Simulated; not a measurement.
Ideal-gas functions of CH5MgNS, SMILES `C[S][Mg][NH2]` at 800 K and 1 bar, from a frequency run at PBE0-D4/def2-TZVP.

Molar mass 87.43 g/mol, point group Cs (symmetry number 1), electronic degeneracy 1, moments of inertia 35.458, 278.351, 307.956 u Å². Harmonic wavenumbers (cm⁻¹, unscaled): 66, 76, 103, 122, 176, 300, 374, 529, 719, 743, 959, 973, 1348, 1475, 1479, 1558, 3060, 3144, 3146, 3584, 3665.

Use S(trans) = R[1.5 ln M + 2.5 ln T − 1.1517]; rotational temperatures θ = 24.2544 K / I; S(rot) = R[ln(√π/σ · √(T³/θAθBθC)) + 1.5]; for each mode x = 1.438777 ν̃/T, S = R[x/(eˣ − 1) − ln(1 − e⁻ˣ)] and H = RT x/(eˣ − 1); 1 cm⁻¹ = 0.0119627 kJ/mol; R = 8.31446 J/(mol·K).

By hand: the entropy, in J/(mol·K).

Translation 185.1. Rotation: θ = 0.684, 0.0871, 0.0788 K, giving 122.9. Vibration, mode by mode: 26.04, 24.87, 22.35, 20.94, 17.91, 13.54, 11.77, 9.04, 6.73, 6.50, 4.74, 4.65, 2.73, 2.28, 2.27, 2.03, 0.22, 0.19, 0.19, 0.10, 0.09, in all 179.2. Electronic 0.0. Sum 487.2 J/(mol·K).

By hand: H − E and G − E in kJ/mol, counted from the electronic energy.

Zero-point energy ½ × 27599 × 0.0119627 = 165.1; thermal vibration 61.1; translation, rotation and pV give 4 RT = 26.6. H − E = 252.8 kJ/mol, and G − E = 252.8 − 800 × 487.2/1000 = -137.0 kJ/mol.

Vibration gives 37 % of the entropy, 94.2 J/(mol·K) of it from the modes under 150 cm⁻¹: soft modes count most, and the harmonic formula is weakest for them. The sum counts one conformer and one mirror image; others add a mixing term.

Wall times of runs on this molecule (9 atoms): PBE0-D4/def2-TZVP relaxation, 22 s; PBE0-D4/def2-TZVP vibrational analysis, 2.2 min. They ran on 2 threads (processor not recorded). The program was a development build.
